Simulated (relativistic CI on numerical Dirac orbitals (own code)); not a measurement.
**Slater and spin-orbit integrals, No XXXI**

Method of calculation: Dirac-Coulomb-Breit CI, orbitals from a KLI potential per configuration, model QED (radiative potential, 1s self-energy scaled to tabulated hydrogen-like ionisation energies), unscaled Slater integrals (own radial code, finite nucleus).

Slater integrals F^k, G^k are unscaled and averaged over j, outside the closed core [Kr] 4d10 4f14; ζ comes from projecting the Hamiltonian with its Breit term on Σ l·s of the shell.

- 5s2.5p6.5d4: F^2(5d,5d) = 166300, F^4(5d,5d) = 115220, ζ(5d) = 69919 cm⁻¹; <r>(5d) = 0.6256, <r^2>(5d) = 0.4399 (bohr units).
- 5s2.5p6.5d3.5f: F^2(5d,5d) = 166310, F^4(5d,5d) = 115220, ζ(5d) = 70115, F^2(5d,5f) = 157380, F^4(5d,5f) = 107820, G^1(5d,5f) = 194670, G^3(5d,5f) = 125440, G^5(5d,5f) = 91948, ζ(5f) = 11842 cm⁻¹; <r>(5d) = 0.6254, <r^2>(5d) = 0.4397, <r>(5f) = 0.6719, <r^2>(5f) = 0.5117 (bohr units).
- 5s2.5p5.5d5: ζ(5p) = 691900, F^2(5d,5d) = 166380, F^4(5d,5d) = 115270, F^2(5p,5d) = 171670, G^1(5p,5d) = 212030, G^3(5p,5d) = 135700, ζ(5d) = 70185 cm⁻¹; <r>(5p) = 0.5727, <r^2>(5p) = 0.3676, <r>(5d) = 0.6252, <r^2>(5d) = 0.4394 (bohr units).

Problem. Give the Racah parameters of the d shell in 5s2.5p6.5d4.

Solution. B = F²/49 − 5F⁴/441 = 2087 cm⁻¹ and C = 35F⁴/441 = 9145 cm⁻¹.

Averages of the first 10 configurations, taken without configuration mixing, which lowers the lowest level and can move excited configurations by several eV; other configurations of the list can lie among them:

```json
{"Configuration": "5s2.5p6.5d4", "Parity": "even", "States": "210", "Average energy above the lowest level (eV)": "54.4"}
{"Configuration": "5s2.5p6.5d3.5f", "Parity": "odd", "States": "1680", "Average energy above the lowest level (eV)": "233.7"}
{"Configuration": "5s2.5p5.5d5", "Parity": "odd", "States": "1512", "Average energy above the lowest level (eV)": "248.8"}
{"Configuration": "5s2.5p6.5d3.6s", "Parity": "even", "States": "240", "Average energy above the lowest level (eV)": "255.8"}
{"Configuration": "5s2.5p6.5d3.5g", "Parity": "even", "States": "2160", "Average energy above the lowest level (eV)": "396.2"}
{"Configuration": "5s.5p6.5d5", "Parity": "even", "States": "504", "Average energy above the lowest level (eV)": "429.6"}
{"Configuration": "5s2.5p6.5d3.6p", "Parity": "odd", "States": "720", "Average energy above the lowest level (eV)": "332.4"}
{"Configuration": "5s2.5p6.5d2.5f.6s", "Parity": "odd", "States": "1260", "Average energy above the lowest level (eV)": "436.3"}
{"Configuration": "5s.5p6.5d4.5f", "Parity": "odd", "States": "5880", "Average energy above the lowest level (eV)": "607.8"}
{"Configuration": "5s2.5p6.5d2.6s.6p", "Parity": "odd", "States": "540", "Average energy above the lowest level (eV)": "535.4"}
```

The calculation behind this took 3.7 s on one thread of Arm Neoverse N1. The host was shared with other jobs.
